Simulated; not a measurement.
Values are calculated unless marked as measured or tabulated.
Kinetic energies: the exact non-interacting value of the Kohn-Sham orbitals and orbital-free approximations, as 100 (|E| - |E exact|)/|E exact|, negative where the magnitude is too small. Species: Tl2+ [Xe] 4f14 5d10 6s1; O+ [He] 2s2 2p3. Level of theory: non-relativistic Kohn-Sham, LDA (Slater exchange, Perdew-Wang correlation), spin-polarised, spherical densities, point nucleus (a radial shooting solver on a logarithmic mesh with Libxc functionals). Every spin shell is full or empty, so the densities are truly spherical. Functionals are evaluated on that one density, not self-consistently.

functional          Tl2+       O+
exact (hartree)  18949.9  73.7123
Thomas-Fermi       -4.60    -8.94
von Weizsacker    -64.77   -21.57
TF + vW           +30.63   +69.49
TF + vW/9          -0.68    -0.23
TF + vW/5          +2.45    +6.74
LC94               +0.02    +0.10
APBEK              +0.04    +0.18
revAPBEK           +0.18    +0.79
Perdew 92          -0.68    -0.21
Thakkar            -0.79    +0.15
Pearson            -0.84    -2.99
LKT               +15.82   +43.17
PG1               +12.33   +36.40
DePristo-Kress     -0.20    -0.63
Ernzerhof          -0.48    +1.15

Time and hardware: of two timed runs behind this, the shorter took 0.07 s of wall time and the longer 0.23 s, on one thread (processor not recorded).
